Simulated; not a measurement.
Calculated with an electronic-structure code (gas phase, PBE0-D4/def2-TZVP geometries, no zero-point term in ΔE). CBS: MP2 limit from def2 TZ/QZ plus the TZ coupled-cluster correction, frozen cores. Functionals use def2-TZVPP. Elements past krypton have def2 core potentials. For Ge, Mo outer-core shells are correlated without core-valence functions, which leaves a few kJ/mol of doubt a bond. Scalar relativity is left out up to krypton. Each species was taken in one conformer, which may not be the lowest.

Reaction (redistribution): molybdenum dichloride dioxide + `N[CH](O)[GeH3]` → `[NH2][Mo](=[O])(=[O])[Cl]` + `O[CH](Cl)[GeH3]`

| level | ΔE (kJ/mol) |
| --- | --- |
| PBE | 23.0 |
| MP2/def2-TZVPP | 40.0 |
| CCSD(T)/def2-TZVPP | 25.1 |
| HF/def2-QZVPP | 25.0 |

Question: What does CCSD(T)/CBS give? (Estimate.)

Answer: The calculation gave: +24.9 kJ/mol. The listed levels differ from it by -1.9, 15.1, 0.2, 0.1 kJ/mol.

Largest T1 diagnostic among the species: 0.024, so the coupled-cluster value is less sure than usual.

CCSD(T)/CBS has its own doubt, a few kJ/mol and more with outer-core shells, so smaller differences from it don't rank the levels.

Wall times of runs on species here (5 to 11 atoms): PBE0-D4/def2-TZVPP single point (4 runs), 2.3 to 2.9 s each; CCSD(T)/def2-TZVPP single point (4 runs), 82 s to 3.4 min each. They ran on 4 threads of various Arm Neoverse and Intel Xeon processors. The hosts were shared with other jobs. The program was a development build.
